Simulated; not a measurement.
Values are calculated unless marked as measured or tabulated.
Ionisation of No3+, [Rn] 5f13, to No4+, [Rn] 5f12, under several functionals. Scalar-relativistic Kohn-Sham, spin-polarised, spherical densities, point nucleus; open shells are filled with parallel spins first (spin-orbit coupling, left out, can overturn this in heavy ions); a radial shooting solver on a logarithmic mesh with Libxc functionals.

functional,E(No3+) (hartree),Exc (hartree),IE (eV),-e(HOMO) (eV),<r> HOMO (bohr),IE error (eV)
revPBE,-36591.4543,-571.9859,44.705,36.298,1.008,+3.205
PW91,-36593.3468,-573.8393,44.854,36.449,1.008,+3.354
Wu-Cohen GGA,-36588.5703,-569.0991,44.806,36.400,1.008,+3.306
exchange-only B88,-36586.5993,-567.0197,43.276,34.932,1.011,+1.776
PBEsol,-36582.2916,-562.9241,44.810,36.402,1.008,+3.310
"LDA (Slater exchange, VWN5 correlation)",-36573.1074,-553.8828,45.077,36.667,1.009,+3.577
BLYP,-36592.1743,-572.6265,44.541,36.156,1.010,+3.041

NIST Atomic Spectra Database: 41.5 eV (semi-empirical). Closest: exchange-only B88. The Delta-SCF values span 1.80 eV, the total energies 20.24 hartree. The highest occupied level is 5f. Open shells are spherical and high-spin; term and fine-structure splittings are not resolved. Spin-orbit splitting is averaged out at the scalar-relativistic level.

Timing: 14 timed runs behind this took 0.49 to 0.54 s of wall time each (median 0.51 s), on one thread (processor not recorded).
